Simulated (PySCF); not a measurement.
Here is a job for PySCF.
```python
from pyscf import gto, scf, dft

mol = gto.M(
    atom='''
C    -1.66842791    0.12558021    0.07261586
C    -0.37718120   -0.53131894    0.37612092
S     1.11984478    0.10961833   -0.18661617
H    -2.01138632   -0.08788961   -0.94779789
H    -2.43483778   -0.23552594    0.75727740
H    -1.58775511    1.20871890    0.17291752
H    -0.34115403   -1.59241763    0.54637014
H     0.73127142    1.38765345   -0.23532908
''',
    basis='3-21g',
    spin=1,
    verbose=3,
)

mf = dft.UKS(mol)
mf.xc = 'r2scan'
mf.kernel()
```

What does this run give for the total energy, Mulliken (on the basis functions themselves) charges in atom order, number of basis functions, nuclear repulsion energy?


The total energy is -474.8322 Eh, the Mulliken (on the basis functions themselves) charges in atom order is C1 -0.68, C2 -0.56, S3 0.18, H4 0.24, H5 0.25, H6 0.22, H7 0.25, H8 0.09 and the number of basis functions is 41. The nuclear repulsion energy is 100.4964 Eh.

These values belong to the state on which the SCF converged, which isn't shown to be the lowest.
